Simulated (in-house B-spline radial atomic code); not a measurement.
## Two electrons outside the [Xe] 4f14 5d10 core: the astatine ion At⁵⁺

Computed with a B-spline radial code for spherical atoms: configuration interaction (CI) of the two valence electrons in the field of the frozen Dirac-Fock core, alone and with many-body perturbation theory for the core (screened one- and two-electron correlation potentials), Breit and QED terms; no-pair Dirac Hamiltonian, finite nucleus. Labels give the configuration (outer n counted up each series) and the leading LS term, or the jj pair where no LS term holds 70 %.

Command:
```bash
python run_mb.py task.json out
```
Settings (nuclear radius in fm, box in bohr, cutoff in hartree):
```
basis_form          3
Z                   85
core_configuration  [Xe] 4f14 5d10
rms_radius          5.53912
mass_number         210
speed_of_light      137.036
box_radius          12.857
lmax                6
intervals           62
virtual_cutoff      14450.0
```

Cost of the run: 2.7 min on 1 thread of Intel(R) Xeon(R) 6975P-C (shared host).

Excitation energies (cm⁻¹):

```csv
level,purity of the LS term,CI alone,CI + MBPT + Breit + QED,Landé g of the LS mixture
6s2 1S0,0.999,0,0,-
6s6p 3P°0,1.0,?,?,?
6s6p 3P°1,0.877,92030,97923,1.44
6s6p 3P°2,1.0,?,?,?
6s6p 1P°1,0.875,152508,154100,1.06
```

Task: Where does 6s6p 3P°2 lie?

Result: 124043 cm⁻¹ in CI alone and 132411 cm⁻¹ with all corrections; g = 1.50.

Task: Where does 6s6p 3P°0 lie?

Result: 84221 cm⁻¹ in CI alone and 90951 cm⁻¹ with all corrections.

Task: What is the first ionisation energy?

Result: 74.211 eV to the 6s1/2 state of the next ion (72.194 eV from CI alone). NIST lists 72 ± 2 eV (tabulated theory).

Some electric-dipole lines (reduced elements in atomic units, length form; vacuum wavelengths from the computed energies):

```tsv
upper	lower	D bare (size)	D with core polarisation (size)	λ (nm)	A (s⁻¹)
6s6p 3P°1	6s2 1S0	0.835	0.671	102.12	2.9e+08
6s6p 1P°1	6s2 1S0	2.31	1.9	64.893	8.9e+09
```

Weak lines are less accurate than strong ones.
